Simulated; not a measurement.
Rn9+, configuration [Xe] 4f14 5d9 (the NIST ground configuration).

All-electron calculation, scalar-relativistic Kohn-Sham, PBEsol, spin-polarised, spherical densities, point nucleus; open shells are filled with parallel spins first (spin-orbit coupling, left out, can overturn this in heavy ions). Program: a radial shooting solver on a logarithmic mesh with Libxc functionals.

Energy parts (Ry):
| part | energy |
|---|---|
| total | -47059.4883 |
| kinetic | 54010.6728 |
| electron-nucleus | -117400.1273 |
| Hartree | 17148.4290 |
| exchange-correlation | -818.4627 |

Orbitals (lengths in bohr, moments of r in powers of bohr):
| orbital | occ. | eigenvalue (Ry) | <1/r> | <r> | <r^2> | <r^4> |
|---|---|---|---|---|---|---|
| 1s up | 1 | -7258.040 | 109.5 | 0.01503 | 0.0003149 | 2.778e-07 |
| 1s down | 1 | -7258.040 | 109.5 | 0.01503 | 0.0003149 | 2.778e-07 |
| 2s up | 1 | -1329.466 | 25.74 | 0.06323 | 0.004749 | 0.00003929 |
| 2s down | 1 | -1329.455 | 25.74 | 0.06323 | 0.004749 | 0.00003929 |
| 2p up | 3 | -1128.414 | 22.18 | 0.05801 | 0.004120 | 0.00003377 |
| 2p down | 3 | -1128.404 | 22.18 | 0.05800 | 0.004120 | 0.00003377 |
| 3s up | 1 | -333.1773 | 9.524 | 0.1631 | 0.03046 | 0.001398 |
| 3s down | 1 | -333.1719 | 9.524 | 0.1631 | 0.03046 | 0.001398 |
| 3p up | 3 | -276.3556 | 8.504 | 0.1660 | 0.03197 | 0.001599 |
| 3p down | 3 | -276.3497 | 8.504 | 0.1660 | 0.03197 | 0.001599 |
| 3d up | 5 | -222.0308 | 7.949 | 0.1506 | 0.02652 | 0.001228 |
| 3d down | 5 | -222.0219 | 7.949 | 0.1506 | 0.02652 | 0.001228 |
| 4s up | 1 | -86.56421 | 4.128 | 0.3565 | 0.1434 | 0.02950 |
| 4s down | 1 | -86.55311 | 4.127 | 0.3565 | 0.1434 | 0.02950 |
| 4p up | 3 | -67.95918 | 3.681 | 0.3816 | 0.1653 | 0.04007 |
| 4p down | 3 | -67.94856 | 3.681 | 0.3816 | 0.1653 | 0.04006 |
| 4d up | 5 | -47.56368 | 3.320 | 0.3985 | 0.1830 | 0.05208 |
| 4d down | 5 | -47.55128 | 3.320 | 0.3985 | 0.1829 | 0.05203 |
| 4f up | 7 | -25.32856 | 2.956 | 0.4062 | 0.1952 | 0.07072 |
| 4f down | 7 | -25.31415 | 2.957 | 0.4060 | 0.1949 | 0.07049 |
| 5s up | 1 | -24.05269 | 1.806 | 0.7633 | 0.6509 | 0.5962 |
| 5s down | 1 | -23.99585 | 1.808 | 0.7628 | 0.6500 | 0.5949 |
| 5p up | 3 | -18.53941 | 1.567 | 0.8578 | 0.8246 | 0.9714 |
| 5p down | 3 | -18.47416 | 1.568 | 0.8573 | 0.8239 | 0.9705 |
| 5d up | 5 | -12.33591 | 1.285 | 1.018 | 1.172 | 2.037 |
| 5d down | 4 | -12.26711 | 1.285 | 1.019 | 1.173 | 2.045 |

The highest occupied level is 5d down at -166.90 eV. Spin moment in Bohr magnetons: 1.

The run behind this took 0.28 s of wall time on one thread (processor not recorded).
